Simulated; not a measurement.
Reactions of `CO[SiH](O)O`.

Program: an electronic-structure code. Geometries: PBE0-D4/def2-TZVP. ΔE: electronic, gas phase. CBS: MP2 limit from def2 TZ/QZ plus the TZ coupled-cluster correction, frozen cores. This one scheme is used for every species. DFT in def2-TZVPP. Open shells (•) are unrestricted, without spin–orbit coupling. Elements past krypton have def2 core potentials. For Br, Ge, In, Se outer-core shells are correlated without core-valence functions, which leaves a few kJ/mol of doubt a bond. Scalar relativity is left out up to krypton. One conformer a species, not always the lowest.

| reaction | CCSD(T)/CBS(def2) (kJ/mol) |
| --- | --- |
| `CO[SiH](O)O` + `[SiH3][O][Ge][Cl]` → `CO[SiH](O)O[SiH3]` + `[OH][Ge][Cl]` | ? |
| `CO[SiH](O)O` + HCl → `CO[SiH](O)Cl` + H₂O | 3 |
| `CO[SiH](O)O` → `[CH3]`• + `[O][SiH](O)O`• | 431 |
| `CO[SiH](O)O` + `O=CC[SiH2]O` → `CO[SiH](O)C=O` + `OC[SiH2]O` | 250 |
| `CO[SiH](O)O` + `[CH3][In]([NH2])[OH]` → `C[O][In]([CH3])[NH2]` + `O[SiH](O)O` | 4 |
| `CO[SiH](O)O` + `[OH][GeH3]` → `O[SiH](O)[O][GeH3]` + CH₃OH | -18 |
| `CO[SiH](O)O` + `[SiH3]C[SeH]` → `CO[SiH](O)[SiH3]` + `OC[SeH]` | 217 |
| `CO[SiH](O)O` + HBr → `CO[SiH](O)Br` + H₂O | ? |
| `CO[SiH](O)O` + `O[SiH2]O` → `CO[SiH](O)O[SiH2]O` + H₂O | -25 |
| `CO[SiH](O)O` + `C[S][Ge][Cl]` → `CS[SiH](O)O` + `C[O][Ge][Cl]` | ? |

Fill in the missing values. (An estimate is asked.)

Computed: `CO[SiH](O)O` + `[SiH3][O][Ge][Cl]` → `CO[SiH](O)O[SiH3]` + `[OH][Ge][Cl]`: -7.0 kJ/mol; `CO[SiH](O)O` + HBr → `CO[SiH](O)Br` + H₂O: +6.5 kJ/mol; `CO[SiH](O)O` + `C[S][Ge][Cl]` → `CS[SiH](O)O` + `C[O][Ge][Cl]`: +56.0 kJ/mol.

Largest T1 diagnostic: 0.015, for `[O][SiH](O)O`•.

Wall-clock times of runs on species here (2 to 15 atoms): PBE0-D4/def2-TZVPP single point (28 runs), 0.2 to 15 s each on 2 to 4 threads, plus one NVIDIA H100 GPU for 3 of the runs; PBE0-D4/def2-TZVP vibrational analysis (20 runs), 0.8 s to 4.1 min each on 2 to 4 threads, plus one NVIDIA H100 GPU for one of the runs. They ran on various AMD EPYC, Arm Neoverse and Intel Xeon processors (where recorded). Some hosts and some GPUs were shared with other jobs. The program was a development build.
